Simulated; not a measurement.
H₈OSi₃, SMILES `[SiH3]O[SiH2][SiH3]`. Charge 0, multiplicity 1.

```xyz
12

Si    2.044    0.045    0.762
O     0.596    0.772    0.969
Si   -0.974    0.825    0.496
Si   -1.417   -0.711   -1.223
H     1.944   -0.983   -0.310
H     3.054    1.062    0.376
H     2.456   -0.607    2.030
H    -1.285    2.204    0.033
H    -1.838    0.528    1.671
H    -1.145   -2.105   -0.777
H    -0.583   -0.425   -2.422
H    -2.852   -0.604   -1.604
```

(1) What are the harmonic wavenumbers in cm⁻¹ at PBE0-D4/def2-TZVP (finite differences of forces, unscaled)? (Best estimate.)

(2) Is this a minimum?

(3) Give the ideal-gas thermochemistry at 298.15 K and 1 bar (rigid rotor, harmonic oscillator; point group Cs, symmetry number 1).

(4) Rotational constants (cm⁻¹)?

## Answers

(1) Computed: 19, 56, 61, 118, 181, 347, 406, 511, 605, 610, 725, 732, 745, 824, 898, 934, 937, 951, 952, 959, 991, 1123, 2204, 2209, 2210, 2215, 2222, 2225, 2236, 2237.

(2) Yes, all 30 modes are real.

(3) Zero-point energy 188.1 kJ/mol; H(298) − E = 213.1 kJ/mol; entropy 395.0 J/(mol·K), of which translation 167.3, rotation 115.8, vibration 111.9; G(298) − E = 95.3 kJ/mol. Modes under 100 cm⁻¹ are hindered rotations or soft bends, so the harmonic entropy is rough.

(4) 0.1814, 0.0555, 0.04448.

Wall-clock times of runs on this molecule (12 atoms): PBE0-D4/def2-TZVP vibrational analysis, 2.3 min; PBE0-D4/def2-TZVP relaxation, 3.1 min. They ran on 4 threads (processor not recorded). The program was a development build.
